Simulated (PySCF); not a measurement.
Ge(H)2(vinyl)(NH2) (C₂H₇GeN), SMILES C=[CH][GeH2][NH2]. Heavy atoms are numbered as in [GeH2:1]([NH2:2])[CH:3]=[CH2:4]. Hydrogens are named by the atom that carries them.

Coordinates come from a B3LYP-D3(BJ)/def2-SVP optimisation. This is a generated structure with no PubChem entry under its InChIKey; it may be hypothetical. Other conformers were not sampled.

The numbers are results of PBE/def2-TZVP (PySCF), not measurements.

ESP charges are fitted to the potential on shells at 1.4 to 2.0 van der Waals radii. Atomic charges (e), one atom of each kind:

```json
[
 {"atom": "Ge1 (GeH2)", "ESP fit": "0.56", "meta-Löwdin": "0.56", "IAO": "0.70", "Mulliken": "0.27", "Löwdin": "0.38"},
 {"atom": "N2 (NH2)", "ESP fit": "-0.94", "meta-Löwdin": "-0.68", "IAO": "-0.79", "Mulliken": "-0.59", "Löwdin": "-0.36"},
 {"atom": "C3 (CH)", "ESP fit": "-0.37", "meta-Löwdin": "-0.32", "IAO": "-0.40", "Mulliken": "-0.20", "Löwdin": "-0.36"},
 {"atom": "C4 (CH2)", "ESP fit": "-0.30", "meta-Löwdin": "-0.23", "IAO": "-0.29", "Mulliken": "-0.24", "Löwdin": "-0.23"},
 {"atom": "H on Ge1", "ESP fit": "-0.09", "meta-Löwdin": "-0.06", "IAO": "-0.09", "Mulliken": "-0.01", "Löwdin": "-0.05"},
 {"atom": "H on N2", "ESP fit": "0.36", "meta-Löwdin": "0.22", "IAO": "0.26", "Mulliken": "0.22", "Löwdin": "0.15"},
 {"atom": "H on C3", "ESP fit": "0.18", "meta-Löwdin": "0.12", "IAO": "0.15", "Mulliken": "0.11", "Löwdin": "0.13"},
 {"atom": "H on C4", "ESP fit": "0.15", "meta-Löwdin": "0.12", "IAO": "0.14", "Mulliken": "0.12", "Löwdin": "0.12"}
]
```
